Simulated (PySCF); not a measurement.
Orbital picture of MgAt⁻

HSE06 at R = 3.049 Å; basis Mg aug-cc-pVDZ, At aug-cc-pVDZ-PP with ECP60; scalar-relativistic core potentials; PySCF 2.14. State: ¹Σ⁺ (singlet), closed shell. Only the outer orbitals are listed, counted within each symmetry, core potentials removing the inner ones.

```
orbital  occ.  ε (eV)  on Mg (%)           main shells (%)
     7σ     2  -14.88          0                  100 At s
     8σ     2   -2.88         24          76 At p, 21 Mg s
     4π     2   -1.91          2                   98 At p
     4π     2   -1.91          2                   98 At p
     9σ     2   -0.17         88  79 Mg s, 12 At p, 9 Mg p
     5π     0    2.13        107                  107 Mg p
     5π     0    2.13        107                  107 Mg p
    10σ     0    2.19        104                   96 Mg p
```

Task: Which are the highest filled and the lowest empty level, where do they sit, and how wide is the gap?

Result: Highest filled 9σ at -0.17 eV (in %: 79 Mg s, 12 At p, 9 Mg p); lowest empty 5π at 2.13 eV (in %: 107 Mg p); the gap at HSE06 is 2.30 eV. An empty level above zero is unbound, and its energy depends on the basis.

| Quantity | Value |
| --- | --- |
| bond order (Mayer) | 0.29 |
| ⟨S²⟩ | 0.000 |
| charge on Mg (Mulliken, basis-dependent) | -0.31 |
| charge on Mg (Löwdin, basis-dependent) | -0.41 |
| dipole moment (positive dipole points towards At; it is taken about the centre of mass and depends on that origin) | 5.99 D |

Shares are Mulliken populations and can fall outside 0 to 100 %.

Spin–orbit coupling is left out.
